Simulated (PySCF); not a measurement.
PySCF input for BrH3MgOSi, SMILES [SiH3][O][Mg][Br], PBE/def2-TZVP. Geometry optimised at r2SCAN-D4/def2-SVP. The structure was generated by enumeration; whether it is a known compound was not checked. Other conformers were not sampled.

```python
import numpy as np
from pyscf import gto, scf, dft, lo
from pyscf.data import radii
from pyscf.prop.polarizability import rks as pol

mol = gto.M(
    atom='''
    Mg    0.00000000    0.00000000   -0.10732035
    Br   -0.00000000   -0.00000000    2.23614997
    O     0.00000000    0.00000000   -1.89818905
    Si   -0.00000000   -0.00000000   -3.53923107
    H     1.20986496   -0.69851586   -4.08088579
    H     0.00000000    1.39703172   -4.08088579
    H    -1.20986497   -0.69851586   -4.08088579
    ''',
    basis='def2-TZVP',
    charge=0,
    spin=0,
    symmetry=True,
    max_memory=1600,
    verbose=4,
)
mf = dft.RKS(mol, xc='pbe').density_fit(auxbasis='def2-universal-jkfit')
mf.grids.level = 3
mf.conv_tol = 1e-10
mf.max_cycle = 100
mf.kernel()
mf.analyze()

dm = mf.make_rdm1()
dma, dmb = (dm[0], dm[1]) if dm.ndim == 3 else (dm / 2, dm / 2)
S, Zs, sl = mol.intor('int1e_ovlp'), mol.atom_charges(), mol.aoslice_by_atom()[:, 2:]
def atom_sum(d, blocks=sl):
    return np.array([d[p0:p1].sum() for p0, p1 in blocks])
pop = {'Mulliken': (atom_sum(np.diag(dma @ S)), atom_sum(np.diag(dmb @ S)))}
for name, c in (('lowdin', lo.orth_ao(mol, 'lowdin', pre_orth_ao=None)), ('meta_lowdin', lo.orth_ao(mol, 'meta_lowdin'))):
    c = S @ c
    pop[name] = (atom_sum(np.diag(c.T @ dma @ c)), atom_sum(np.diag(c.T @ dmb @ c)))
orbo = mf.mo_coeff[:, mf.mo_occ > 0]
c = S @ lo.vec_lowdin(lo.iao.iao(mol, orbo), S)
ref = lo.iao.reference_mol(mol).aoslice_by_atom()[:, 2:]
pop['IAO'] = (atom_sum(np.diag(c.T @ dma @ c), ref), atom_sum(np.diag(c.T @ dmb @ c), ref))
for name, (a, b) in pop.items():
    print(name, 'charges', (Zs - a - b).round(4), 'spin', (a - b).round(4))
PS, RS = (dma + dmb) @ S, (dma - dmb) @ S
mayer = np.array([[(PS[a:b, c:d] * PS[c:d, a:b].T + RS[a:b, c:d] * RS[c:d, a:b].T).sum() for c, d in sl] for a, b in sl])
c = S @ lo.orth_ao(mol, 'lowdin', pre_orth_ao=None)
wa, wb = c.T @ dma @ c, c.T @ dmb @ c
wiberg = np.array([[2 * (wa[a:b, e:f]**2 + wb[a:b, e:f]**2).sum() for e, f in sl] for a, b in sl])
for i in range(mol.natm):
    for j in range(i):
        if max(mayer[i, j], wiberg[i, j]) > 0.1:
            print(f'bond order {mol.atom_symbol(j)}{j + 1}-{mol.atom_symbol(i)}{i + 1}: Mayer {mayer[i, j]:.3f}, Wiberg (Lowdin) {wiberg[i, j]:.3f}')
# multipoles about the centre of nuclear charge
Zn = np.array([gto.charge(mol.atom_pure_symbol(i)) for i in range(mol.natm)])
O = Zn @ mol.atom_coords() / Zn.sum()
R = mol.atom_coords() - O
with mol.with_common_orig(O):
    r, rr = mol.intor('int1e_r'), mol.intor('int1e_rr').reshape(3, 3, mol.nao, mol.nao)
dip = (Zs @ R - np.einsum('xij,ij->x', r, dma + dmb)) * 2.541746473
q2 = np.einsum('a,ax,ay->xy', Zs, R, R) - np.einsum('xyij,ij->xy', rr, dma + dmb)
quad = (1.5 * q2 - 0.5 * np.trace(q2) * np.eye(3)) * 1.3450342
print('dipole / D', dip.round(4), 'traceless quadrupole (Buckingham) / D A', quad.round(4))
# charges fitted to the electrostatic potential on shells of 1.4 to 2.0 van der Waals radii
rv = radii.VDW[Zn]
leb = dft.LebedevGrid.MakeAngularGrid(50)[:, :3]
pts = np.vstack([p for s in (1.4, 1.6, 1.8, 2.0) for i in range(mol.natm) for p in [mol.atom_coord(i) + s * rv[i] * leb]
                 for p in [p[(np.linalg.norm(p[:, None] - mol.atom_coords(), axis=2) >= s * rv - 1e-6).all(1)]]])
A = 1 / np.linalg.norm(pts[:, None] - mol.atom_coords(), axis=2)
V = A @ Zs - np.hstack([np.einsum('gij,ij->g', mol.intor('int1e_grids', grids=p), dma + dmb) for p in np.array_split(pts, 40)])
n = mol.natm
esp = np.linalg.solve(np.block([[A.T @ A, np.ones((n, 1))], [np.ones((1, n)), np.zeros((1, 1))]]), np.r_[A.T @ V, mol.charge])[:n]
print('ESP charges', esp.round(4))
p = pol.Polarizability(mf)
p.max_cycle_cphf = 60
try:
    alpha = p.polarizability()
except RuntimeError as err:
    print('polarisability failed:', err)
```

Program output:

```
[...]
MO #71 (A" #21), energy= 0.51868354350869 occ= 0
MO #72 (A' #51), energy= 0.523790573895291 occ= 0
MO #73 (A" #22), energy= 0.551398944053452 occ= 0
MO #74 (A' #52), energy= 0.551399387987718 occ= 0
MO #75 (A" #23), energy= 0.556135130992122 occ= 0
MO #76 (A' #53), energy= 0.556135840720924 occ= 0
MO #77 (A' #54), energy= 0.584763635175014 occ= 0
MO #78 (A' #55), energy= 0.715618152775238 occ= 0
MO #79 (A" #24), energy= 0.732444862844586 occ= 0
MO #80 (A' #56), energy= 0.732445318883748 occ= 0
MO #81 (A' #57), energy= 0.787624700318318 occ= 0
MO #82 (A" #25), energy= 0.852702306874284 occ= 0
MO #83 (A" #26), energy= 0.900427632657034 occ= 0
MO #84 (A' #58), energy= 0.900427993460149 occ= 0
MO #85 (A' #59), energy= 0.909329677885489 occ= 0
MO #86 (A' #60), energy= 0.94702654014595 occ= 0
MO #87 (A" #27), energy= 0.947026614463419 occ= 0
MO #88 (A' #61), energy= 0.983391051370952 occ= 0
MO #89 (A' #62), energy= 1.01045269540244 occ= 0
MO #90 (A" #28), energy= 1.01045304980027 occ= 0
MO #91 (A' #63), energy= 1.06689430449993 occ= 0
MO #92 (A' #64), energy= 1.1557198249989 occ= 0
MO #93 (A" #29), energy= 1.21865302198645 occ= 0
MO #94 (A' #65), energy= 1.21865344421067 occ= 0
MO #95 (A" #30), energy= 1.29141074864177 occ= 0
MO #96 (A' #66), energy= 1.29141282794251 occ= 0
MO #97 (A' #67), energy= 1.31512641353984 occ= 0
MO #98 (A' #68), energy= 1.31738188319928 occ= 0
MO #99 (A" #31), energy= 1.31738245008579 occ= 0
MO #100 (A' #69), energy= 1.35769743879079 occ= 0
MO #101 (A" #32), energy= 1.35769768197961 occ= 0
MO #102 (A' #70), energy= 1.36495084930417 occ= 0
MO #103 (A" #33), energy= 1.45425439228238 occ= 0
MO #104 (A' #71), energy= 1.45425472149541 occ= 0
MO #105 (A' #72), energy= 1.46265000628086 occ= 0
MO #106 (A" #34), energy= 1.46265000626454 occ= 0
MO #107 (A" #35), energy= 1.50394856425671 occ= 0
MO #108 (A' #73), energy= 1.50394867761424 occ= 0
MO #109 (A' #74), energy= 1.54797589077767 occ= 0
MO #110 (A" #36), energy= 1.55688763811422 occ= 0
MO #111 (A' #75), energy= 1.55688765701902 occ= 0
MO #112 (A" #37), energy= 1.59871945397036 occ= 0
MO #113 (A' #76), energy= 1.59871953059145 occ= 0
MO #114 (A' #77), energy= 1.62883228931569 occ= 0
MO #115 (A" #38), energy= 1.70374256890632 occ= 0
MO #116 (A' #78), energy= 1.7037426601922 occ= 0
MO #117 (A' #79), energy= 1.75210552915864 occ= 0
MO #118 (A" #39), energy= 1.80341072366127 occ= 0
MO #119 (A' #80), energy= 1.80341151658685 occ= 0
MO #120 (A' #81), energy= 1.8863006818908 occ= 0
MO #121 (A" #40), energy= 1.88630071173964 occ= 0
MO #122 (A' #82), energy= 1.91080135161877 occ= 0
MO #123 (A" #41), energy= 1.94168948692369 occ= 0
MO #124 (A' #83), energy= 1.96937338946267 occ= 0
MO #125 (A" #42), energy= 2.0393983871798 occ= 0
MO #126 (A' #84), energy= 2.03939888398585 occ= 0
MO #127 (A' #85), energy= 2.23046090374034 occ= 0
MO #128 (A' #86), energy= 2.29609414022394 occ= 0
MO #129 (A" #43), energy= 2.2960945707928 occ= 0
MO #130 (A' #87), energy= 2.45828701739172 occ= 0
MO #131 (A' #88), energy= 2.6109720352754 occ= 0
MO #132 (A" #44), energy= 2.70769005183579 occ= 0
MO #133 (A' #89), energy= 2.707691692018 occ= 0
MO #134 (A' #90), energy= 2.75348887984465 occ= 0
MO #135 (A" #45), energy= 2.75348936440065 occ= 0
MO #136 (A' #91), energy= 3.07977603788942 occ= 0
MO #137 (A' #92), energy= 3.35182472128248 occ= 0
MO #138 (A" #46), energy= 3.89579324387123 occ= 0
MO #139 (A' #93), energy= 3.89579363045726 occ= 0
MO #140 (A" #47), energy= 3.97986249606658 occ= 0
MO #141 (A' #94), energy= 3.97986253679552 occ= 0
MO #142 (A' #95), energy= 3.99010436560271 occ= 0
MO #143 (A' #96), energy= 4.62040938038886 occ= 0
MO #144 (A" #48), energy= 5.03019681612857 occ= 0
MO #145 (A' #97), energy= 5.03546675386407 occ= 0
MO #146 (A" #49), energy= 5.06259132373619 occ= 0
MO #147 (A' #98), energy= 5.06259179393431 occ= 0
MO #148 (A" #50), energy= 5.14535073066538 occ= 0
MO #149 (A' #99), energy= 5.14535077357573 occ= 0
MO #150 (A' #100), energy= 5.27965590107364 occ= 0
MO #151 (A' #101), energy= 6.04845053232457 occ= 0
MO #152 (A" #51), energy= 6.04845064321672 occ= 0
MO #153 (A" #52), energy= 6.16018339068289 occ= 0
MO #154 (A' #102), energy= 6.16022326112505 occ= 0
MO #155 (A" #53), energy= 6.25970636810291 occ= 0
MO #156 (A' #103), energy= 6.25970669945513 occ= 0
MO #157 (A" #54), energy= 6.29989062740931 occ= 0
MO #158 (A' #104), energy= 6.29989063203425 occ= 0
MO #159 (A' #105), energy= 6.44461824102478 occ= 0
MO #160 (A" #55), energy= 6.47782345190997 occ= 0
MO #161 (A' #106), energy= 6.47782348542457 occ= 0
MO #162 (A' #107), energy= 6.55531869322104 occ= 0
MO #163 (A' #108), energy= 6.90299985677881 occ= 0
MO #164 (A' #109), energy= 7.3120535144545 occ= 0
MO #165 (A' #110), energy= 11.0015246150186 occ= 0
MO #166 (A' #111), energy= 43.0599436019549 occ= 0
 ** Mulliken pop on meta-lowdin orthogonal AOs  **
 ** Mulliken pop  **
pop of  0 Mg 1s           1.99998
pop of  0 Mg 2s           1.99960
pop of  0 Mg 3s           0.38709
pop of  0 Mg 4s           0.00651
pop of  0 Mg 5s           0.00025
pop of  0 Mg 2px          1.99972
pop of  0 Mg 2py          1.99972
pop of  0 Mg 2pz          1.99981
pop of  0 Mg 3px          0.03414
pop of  0 Mg 3py          0.03414
pop of  0 Mg 3pz          0.01027
pop of  0 Mg 4px          0.00116
pop of  0 Mg 4py          0.00116
pop of  0 Mg 4pz          0.00676
pop of  0 Mg 5px          0.00108
pop of  0 Mg 5py          0.00108
pop of  0 Mg 5pz          0.00253
pop of  0 Mg 3dxy         0.00000
pop of  0 Mg 3dyz         0.00100
pop of  0 Mg 3dz^2        0.00093
pop of  0 Mg 3dxz         0.00100
pop of  0 Mg 3dx2-y2      0.00000
pop of  0 Mg 4dxy         0.00002
pop of  0 Mg 4dyz         0.01005
pop of  0 Mg 4dz^2        0.00322
pop of  0 Mg 4dxz         0.01005
pop of  0 Mg 4dx2-y2      0.00002
pop of  0 Mg 5dxy         0.00001
pop of  0 Mg 5dyz         0.00052
pop of  0 Mg 5dz^2        0.00056
pop of  0 Mg 5dxz         0.00052
pop of  0 Mg 5dx2-y2      0.00001
pop of  1 Br 1s           1.99997
pop of  1 Br 2s           1.99923
pop of  1 Br 3s           1.99914
pop of  1 Br 4s           1.96400
pop of  1 Br 5s           0.00203
pop of  1 Br 6s           0.00184
pop of  1 Br 2px          1.99998
pop of  1 Br 2py          1.99998
pop of  1 Br 2pz          1.99998
pop of  1 Br 3px          1.99973
pop of  1 Br 3py          1.99973
pop of  1 Br 3pz          1.99969
pop of  1 Br 4px          1.97017
pop of  1 Br 4py          1.97017
pop of  1 Br 4pz          1.76021
pop of  1 Br 5px          0.00339
pop of  1 Br 5py          0.00339
pop of  1 Br 5pz          0.00080
pop of  1 Br 6px          0.00028
pop of  1 Br 6py          0.00028
pop of  1 Br 6pz          0.00069
pop of  1 Br 3dxy         1.99989
pop of  1 Br 3dyz         1.99987
pop of  1 Br 3dz^2        1.99986
pop of  1 Br 3dxz         1.99987
pop of  1 Br 3dx2-y2      1.99989
pop of  1 Br 4dxy         0.00009
pop of  1 Br 4dyz         0.00502
pop of  1 Br 4dz^2        0.00924
pop of  1 Br 4dxz         0.00502
pop of  1 Br 4dx2-y2      0.00009
pop of  1 Br 5dxy         0.00001
pop of  1 Br 5dyz         0.00170
pop of  1 Br 5dz^2        0.00141
pop of  1 Br 5dxz         0.00170
pop of  1 Br 5dx2-y2      0.00001
pop of  1 Br 6dxy         0.00000
pop of  1 Br 6dyz         0.00006
pop of  1 Br 6dz^2        0.00001
pop of  1 Br 6dxz         0.00006
pop of  1 Br 6dx2-y2      0.00000
pop of  1 Br 4f-3         0.00000
pop of  1 Br 4f-2         0.00000
pop of  1 Br 4f-1         0.00034
pop of  1 Br 4f+0         0.00071
pop of  1 Br 4f+1         0.00034
pop of  1 Br 4f+2         0.00000
pop of  1 Br 4f+3         0.00000
pop of  2 O 1s            1.99993
pop of  2 O 2s            1.72001
pop of  2 O 3s            0.00383
pop of  2 O 4s            0.00090
pop of  2 O 5s            0.00007
pop of  2 O 2px           1.85622
pop of  2 O 2py           1.85622
pop of  2 O 2pz           1.64363
pop of  2 O 3px           0.01476
pop of  2 O 3py           0.01476
pop of  2 O 3pz           0.00321
pop of  2 O 4px           0.00007
pop of  2 O 4py           0.00007
pop of  2 O 4pz           0.00193
pop of  2 O 3dxy          0.00002
pop of  2 O 3dyz          0.00009
pop of  2 O 3dz^2         0.00291
pop of  2 O 3dxz          0.00009
pop of  2 O 3dx2-y2       0.00002
pop of  2 O 4dxy          0.00001
pop of  2 O 4dyz          0.00001
pop of  2 O 4dz^2         0.00043
pop of  2 O 4dxz          0.00001
pop of  2 O 4dx2-y2       0.00001
pop of  2 O 4f-3          0.00000
pop of  2 O 4f-2          0.00000
pop of  2 O 4f-1          0.00033
pop of  2 O 4f+0          0.00061
pop of  2 O 4f+1          0.00033
pop of  2 O 4f+2          0.00000
pop of  2 O 4f+3          0.00000
pop of  3 Si 1s           1.99998
pop of  3 Si 2s           1.99956
pop of  3 Si 3s           1.03775
pop of  3 Si 4s           0.00509
pop of  3 Si 5s           0.00039
pop of  3 Si 2px          1.99979
pop of  3 Si 2py          1.99979
pop of  3 Si 2pz          1.99979
pop of  3 Si 3px          0.85223
pop of  3 Si 3py          0.85223
pop of  3 Si 3pz          0.47534
pop of  3 Si 4px          0.00876
pop of  3 Si 4py          0.00876
pop of  3 Si 4pz          0.01100
pop of  3 Si 5px          0.00053
pop of  3 Si 5py          0.00053
pop of  3 Si 5pz          0.00194
pop of  3 Si 6px          0.00008
pop of  3 Si 6py          0.00008
pop of  3 Si 6pz          0.00023
pop of  3 Si 3dxy         0.00436
pop of  3 Si 3dyz         0.01569
pop of  3 Si 3dz^2        0.00568
pop of  3 Si 3dxz         0.01569
pop of  3 Si 3dx2-y2      0.00436
pop of  3 Si 4dxy         0.00136
pop of  3 Si 4dyz         0.00140
pop of  3 Si 4dz^2        0.00241
pop of  3 Si 4dxz         0.00140
pop of  3 Si 4dx2-y2      0.00136
pop of  3 Si 4f-3         0.00070
pop of  3 Si 4f-2         0.00028
pop of  3 Si 4f-1         0.00013
pop of  3 Si 4f+0         0.00104
pop of  3 Si 4f+1         0.00013
pop of  3 Si 4f+2         0.00028
pop of  3 Si 4f+3         0.00000
pop of  4 H 1s            1.11065
pop of  4 H 2s            0.00296
pop of  4 H 3s            0.00127
pop of  4 H 2px           0.00262
pop of  4 H 2py           0.00090
pop of  4 H 2pz           0.00046
pop of  5 H 1s            1.11065
pop of  5 H 2s            0.00296
pop of  5 H 3s            0.00127
pop of  5 H 2px           0.00004
pop of  5 H 2py           0.00349
pop of  5 H 2pz           0.00046
pop of  6 H 1s            1.11065
pop of  6 H 2s            0.00296
pop of  6 H 3s            0.00127
pop of  6 H 2px           0.00262
pop of  6 H 2py           0.00090
pop of  6 H 2pz           0.00046
 [note: PySCF takes these on meta-Lowdin orbitals]
 ** Mulliken atomic charges  **
charge of    0Mg =      1.48709
charge of    1Br =     -0.69991
charge of    2O =     -1.12049
charge of    3Si =      0.68993
charge of    4H =     -0.11887
charge of    5H =     -0.11887
charge of    6H =     -0.11887
Dipole moment(X, Y, Z, Debye): -0.00000, -0.00000,  0.02559
Mulliken charges [ 0.9256 -0.4108 -0.5931  0.2302 -0.0506 -0.0506 -0.0506] spin [0. 0. 0. 0. 0. 0. 0.]
lowdin charges [ 0.2506  0.0429 -0.2306  0.0817 -0.0482 -0.0482 -0.0482] spin [0. 0. 0. 0. 0. 0. 0.]
meta_lowdin charges [ 1.4871 -0.6999 -1.1205  0.6899 -0.1189 -0.1189 -0.1189] spin [0. 0. 0. 0. 0. 0. 0.]
IAO charges [ 1.6044 -0.754  -1.1986  0.8197 -0.1572 -0.1572 -0.1572] spin [0. 0. 0. 0. 0. 0. 0.]
bond order Mg1-Br2: Mayer 0.984, Wiberg (Lowdin) 1.746
bond order Mg1-O3: Mayer 0.815, Wiberg (Lowdin) 1.138
bond order Mg1-Si4: Mayer 0.050, Wiberg (Lowdin) 0.166
bond order O3-Si4: Mayer 1.258, Wiberg (Lowdin) 1.790
bond order Si4-H5: Mayer 0.934, Wiberg (Lowdin) 0.963
bond order Si4-H6: Mayer 0.934, Wiberg (Lowdin) 0.963
bond order Si4-H7: Mayer 0.934, Wiberg (Lowdin) 0.963
dipole / D [-0.     -0.      0.0256] traceless quadrupole (Buckingham) / D A [[  7.843    0.       0.    ]
 [  0.       7.8429  -0.    ]
 [  0.      -0.     -15.6859]]
ESP charges [ 0.7655 -0.3698 -0.368   0.1356 -0.0543 -0.0548 -0.0543]
Isotropic polarizability 73.1877792273
Polarizability anisotropy 30.7120005692
```

The run converged.
